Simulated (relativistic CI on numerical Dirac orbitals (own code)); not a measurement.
## Slater and spin-orbit integrals, Og LXXX

These numbers are calculated, not measured: Dirac-Coulomb-Breit CI, KLI orbitals optimised for each configuration, QED by a radiative potential, unscaled Slater integrals (own radial code, finite nucleus).

Slater integrals F^k, G^k are unscaled and averaged over j, outside the closed core [Ar] 3d10; ζ comes from projecting the Hamiltonian with its Breit term on Σ l·s of the shell.

- 4s2 4p6 4d3: F^2(4d,4d) = 454060, F^4(4d,4d) = 309080, ζ(4d) = 670190 cm⁻¹; <r>(4d) = 0.217, <r^2>(4d) = 0.05409 (bohr units).
- 4s2 4p6 4d2 4f: F^2(4d,4d) = 453870, F^4(4d,4d) = 308960, ζ(4d) = 669730, F^2(4d,4f) = 461290, F^4(4d,4f) = 297630, G^1(4d,4f) = 428780, G^3(4d,4f) = 307920, G^5(4d,4f) = 230060, ζ(4f) = 154450 cm⁻¹; <r>(4d) = 0.2171, <r^2>(4d) = 0.05415, <r>(4f) = 0.1974, <r^2>(4f) = 0.04378 (bohr units).
- 4s2 4p5 4d4: ζ(4p) = 6.7904e+06, F^2(4d,4d) = 454070, F^4(4d,4d) = 309080, F^2(4p,4d) = 452490, G^1(4p,4d) = 546240, G^3(4p,4d) = 349940, ζ(4d) = 669600 cm⁻¹; <r>(4p) = 0.2128, <r^2>(4p) = 0.05197, <r>(4d) = 0.217, <r^2>(4d) = 0.05409 (bohr units).

Q: Give the Racah parameters of the d shell in 4s2 4p6 4d3.

A: B = F²/49 − 5F⁴/441 = 5762 cm⁻¹ and C = 35F⁴/441 = 24530 cm⁻¹.

Averages of the first 10 configurations, taken without configuration mixing, which lowers the lowest level and can move excited configurations by several eV; other configurations of the list can lie among them:

```tsv
Configuration	Parity	States	Average energy above the lowest level (eV)
4s2 4p6 4d3	even	120	377.8
4s2 4p6 4d2 4f	odd	630	893.6
4s2 4p5 4d4	odd	1260	1276.8
4s 4p6 4d4	even	420	2373.7
4s 4p6 4d3 4f	odd	3360	2884.8
4s2 4p6 4d 4f 5s	odd	280	2490.3
4s2 4p6 4d2 5s	even	90	1975.7
4s2 4p6 4d2 5p	odd	270	2471.4
4s2 4p5 4d3 5s	odd	1440	2872.1
4s2 4p6 4d2 5d	even	450	2893.7
```

The calculation behind this took 1.5 s of wall time on one thread of Arm Neoverse V2. The host was shared with other jobs.
